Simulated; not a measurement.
```yaml
crystal:
  periodic: [false, false, false]
  atoms:
    - {symbol: Cu, position_ang: [-1.413146, 0.407000, 0.474396]}
    - {symbol: Se, position_ang: [0.326704, -1.224364, -1.786987]}
    - {symbol: Se, position_ang: [-0.176887, 1.906407, 1.640409]}
    - {symbol: Se, position_ang: [1.419510, -1.279441, 0.311320]}
    - {symbol: Se, position_ang: [-1.972676, -0.830333, -1.340011]}
    - {symbol: Se, position_ang: [1.816495, 1.020731, 0.700863]}
basis:
  gaussian: {orbitals: def2-TZVPD}
total_charge: -1
magnetization: {spin_polarized: true, initial_magnetization: 2}
hamiltonian: {xc: pbe0, dispersion: d4}
scf: {omitted_lower_state_checks: [starts]}
output: {orbitals: {seedname: orbitals}}
```

```sh
$ dft run in.yaml --threads 4 --pin off --events-out ev --progress --plain --max-ram 4787MiB
```

(1) Does this run fit into the memory that it is given?

Results:

(1) No. It has 333 basis functions, and the program plans for 6 GiB where 5 GiB are given.

The PBE0-D4/def2-TZVPD single point behind this (6 atoms in its input) lasted 3.3 s of wall time on 4 threads of Arm Neoverse V2. The host was shared with other jobs. The program was a development build.
